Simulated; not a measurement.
Cn I, configuration [Rn] 5f14 6d10 7s1.5 7d0.5 (fractional occupations, a model configuration).

Method: scalar-relativistic Kohn-Sham, SOGGA, spin-unpolarised, spherical densities, finite nucleus; Fermi nuclear charge, rms radius 6.07 fm (estimated from 0.836 A^(1/3) + 0.57 fm); computed with a radial shooting solver on a logarithmic mesh with Libxc functionals.

Energy parts (hartree):
total: -46897.5728
kinetic: 62045.4340
electron-nucleus: -124975.9942
Hartree: 16704.4140
exchange-correlation: -671.4265

Orbitals (lengths in bohr, moments of r in powers of bohr; r(max) is where P^2 peaks):
| orbital | occ. | eigenvalue (hartree) | r(max) | <r^4> |
|---|---|---|---|---|
| 1s | 2 | -7059.182 | 0.005273 | 6.229e-08 |
| 2s | 2 | -1436.904 | 0.03431 | 7.579e-06 |
| 2p | 6 | -1079.971 | 0.03185 | 9.216e-06 |
| 3s | 2 | -384.9231 | 0.09937 | 0.0002702 |
| 3p | 6 | -289.7041 | 0.1080 | 0.0004017 |
| 3d | 10 | -231.8002 | 0.08951 | 0.0003246 |
| 4s | 2 | -109.7696 | 0.2203 | 0.005043 |
| 4p | 6 | -78.96063 | 0.2468 | 0.008215 |
| 4d | 10 | -56.93658 | 0.2496 | 0.01001 |
| 4f | 14 | -36.48090 | 0.2103 | 0.009100 |
| 5s | 2 | -28.37796 | 0.4390 | 0.07295 |
| 5p | 6 | -18.12272 | 0.5033 | 0.1339 |
| 5d | 10 | -10.11225 | 0.5538 | 0.2304 |
| 5f | 14 | -2.79233 | 0.6127 | 0.5752 |
| 6s | 2 | -5.11471 | 0.8714 | 1.286 |
| 6p | 6 | -2.37743 | 1.061 | 3.388 |
| 6d | 10 | -0.42322 | 1.390 | 21.58 |
| 7s | 1.5 | -0.45485 | 2.052 | 65.19 |
| 7d | 0.5 | -0.01549 | 16.02 | 114600 |

The highest occupied level is 7d at -0.422 eV. Summed over all electrons, <r^2> = 214.4 bohr^2, which gives a Langevin (diamagnetic) susceptibility term of -170 x 10^-6 cm^3/mol. The density falls to 0.001 e/bohr^3 at r = 4.13 bohr. The electron density at the nucleus is 4.047e+07 e/bohr^3 (large components only).

Run on one thread of a shared host, so times are rough (Arm Neoverse V2): 0.45 s of CPU time, 0.45 s wall, 38 iterations on 2440 mesh points.

Empty levels of this run are not shown, since the potential may be unsettled where no density lies.
